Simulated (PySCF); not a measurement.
A series of related molecules.

All values: CAM-B3LYP/def2-SVPD (PySCF) at GFN2-xTB geometries, gas phase, one conformer each. Core orbitals are frozen in the response; Δα² is half the sum of the squared differences of the principal polarisabilities.

(1) Rank by dipole moment, highest first.
A. `[CH3:1][S:2][c:3]1[cH:4][cH:5][p:6][c:7]([Cl:8])[p:9]1` with C1–S2–C3–C4 180°
B. `C#Cc1ccpc(Cl)p1`
C. `Clc1pcccp1`
D. `CC1=PC(Cl)=PC=C1`
E. `[O:1]=[CH:2][c:3]1[cH:4][cH:5][p:6][c:7]([Cl:8])[p:9]1` with O1–C2–C3–C4 180°
F. `ClC1=PC(Cl)=PC=C1`

(2) Rank by mean static polarisability, highest first.
A. `O=CC1=PC(Cl)=PC=C1`
B. `ClC1=PC=CC=P1`
C. `CSC1=PC(Cl)=PC=C1`
D. `CC1=PC(Cl)=PC=C1`
E. `C#Cc1ccpc(Cl)p1`
F. `COc1ccpc(Cl)p1`

Answers

(1) E (4.03 D), D (3.44 D), C (2.97 D), B (2.66 D), A (2.49 D), F (2.20 D).

(2) C (22.13 Å³), E (20.53 Å³), F (19.17 Å³), A (18.67 Å³), D (18.20 Å³), B (16.03 Å³).

All values together:

```
         SMILES                 change    formula  μ (D)  HOMO (eV)  LUMO (eV)  α (Å³)  Δα (Å³)  electrons  α per electron (Å³)
     Clc1pcccp1                 parent   C4H3ClP2   2.97      -8.56      -1.30   16.03     9.67         74                0.217
 COc1ccpc(Cl)p1     H replaced by OCH3  C5H5ClOP2   2.97      -7.91      -1.06   19.17    12.20         90                0.213
 Clc1ccpc(Cl)p1       H replaced by Cl  C4H2Cl2P2   2.20      -8.51      -1.61   18.51    12.32         90                0.206
 CSc1ccpc(Cl)p1     H replaced by SCH3  C5H5ClP2S   2.49      -7.56      -1.23   22.13    15.64         98                0.226
  Cc1ccpc(Cl)p1      H replaced by CH3   C5H5ClP2   3.44      -8.34      -1.16   18.20    11.23         82                0.222
O=Cc1ccpc(Cl)p1      H replaced by CHO  C5H3ClOP2   4.03      -8.84      -2.29   18.67    12.66         88                0.212
C#Cc1ccpc(Cl)p1  H replaced by ethynyl   C6H3ClP2   2.66      -8.23      -1.75   20.53    16.33         86                0.239
```

Conformers: `[CH3:1][O:2][c:3]1[cH:4][cH:5][p:6][c:7]([Cl:8])[p:9]1` with C1–O2–C3–C4 180°; `[CH3:1][S:2][c:3]1[cH:4][cH:5][p:6][c:7]([Cl:8])[p:9]1` with C1–S2–C3–C4 180°; `[O:1]=[CH:2][c:3]1[cH:4][cH:5][p:6][c:7]([Cl:8])[p:9]1` with O1–C2–C3–C4 180°.

Give the shifts from the parent, `Clc1pcccp1`.

```
         SMILES  change in μ (D)  change in HOMO (eV)  change in LUMO (eV)  change in mean α (Å³)
 COc1ccpc(Cl)p1             0.00                +0.65                +0.24                  +3.14
 Clc1ccpc(Cl)p1            -0.77                +0.05                -0.31                  +2.48
 CSc1ccpc(Cl)p1            -0.48                +1.00                +0.07                  +6.10
  Cc1ccpc(Cl)p1            +0.47                +0.22                +0.14                  +2.17
O=Cc1ccpc(Cl)p1            +1.06                -0.28                -0.99                  +2.64
C#Cc1ccpc(Cl)p1            -0.31                +0.33                -0.45                  +4.50
```

How closely does the mean polarisability follow the number of electrons in this set?

The correlation coefficient is 0.87; α per electron runs from 0.206 to 0.239 Å³.

Cost: 7 timed runs behind this (TDDFT CAM-B3LYP/def2-SVPD; inputs of 10 to 14 atoms) needed 48 s to 2 min of wall time each (median 67 s), on one thread of Arm Neoverse V1 (where recorded). Some hosts were shared, so the times are rough.
